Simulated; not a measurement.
Species: C4+. Configuration: 2s2 (not the ground configuration).

All-electron calculation, non-relativistic Kohn-Sham, B86b exchange with PBE correlation, spin-polarised, spherical densities, point nucleus. Program: a radial shooting solver on a logarithmic mesh with Libxc functionals.

Energy parts (eV):
part                    energy
total                 -224.343
kinetic                223.326
electron-nucleus      -467.951
Hartree                 47.464
exchange-correlation   -27.182

Orbitals (lengths in bohr, moments of r in powers of bohr; r(max) is where P^2 peaks; r(90%) holds 90 % of the orbital's charge):
orbital  occ.  eigenvalue (eV)  r(max)  <r^4>  r(90%)
2s          2         -92.1496  0.8890  2.619    1.58

The highest occupied level is 2s at -92.150 eV. Summed over all electrons, <r^2> = 2.507 bohr^2, which gives a Langevin (diamagnetic) susceptibility term of -1.99 x 10^-6 cm^3/mol. The electron density at the nucleus is 15.77 e/bohr^3. The density falls to 0.001 e/bohr^3 at r = 2.28 bohr.

The calculation behind this took 0.04 s (wall time) on one thread (processor not recorded).
